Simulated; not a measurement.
Problem. Isoelectronic series with 54 electrons, each ion in its NIST ground configuration. Method: scalar-relativistic Kohn-Sham, BLYP, spin-unpolarised, spherical densities, finite nucleus; Fermi nuclear charge, rms radius of each element as measured or else 0.836 A^(1/3) + 0.57 fm; computed with a radial shooting solver on a logarithmic mesh with Libxc functionals. Total energies (hartree) and mean radii <r> (bohr):

ion    configuration  E (hartree)      4d      4p      4s      3d
Xe              [Xe]  -7447.71678  0.8774  0.7650  0.7167  0.2809
Pr5+            [Xe]   -9232.6454  0.7091  0.6517  0.6175  0.2476
Tm15+  [Kr] 4d10 4f8  -13490.8134  0.5491  0.5186  0.4919  0.1997
W20+   [Kr] 4d10 4f8  -15984.0210  0.4828  0.4634  0.4402  0.1821
Au25+  [Kr] 4d10 4f8  -18731.2278  0.4306  0.4179  0.3968  0.1673
Po30+  [Kr] 4d10 4f8  -21745.3467  0.3885  0.3798  0.3598  0.1546
Ac35+  [Kr] 4d10 4f8  -25042.2754  0.3538  0.3477  0.3280  0.1435
Pu40+  [Kr] 4d10 4f8  -28640.6195  0.3247  0.3201  0.3002  0.1339
Es45+  [Kr] 4d10 4f8  -32566.1763  0.3000  0.2962  0.2757  0.1254

Estimate the row of Gd10+ ([Kr] 4d10 4f5 5s2 5p1).

Solution. E (hartree) -11243.0946; 4d 0.6228; 4p 0.5798; 4s 0.5496; 3d 0.2211.

Run times: 10 timed runs behind this needed 0.14 to 0.16 s of wall time each (median 0.15 s), on one thread (processor not recorded).
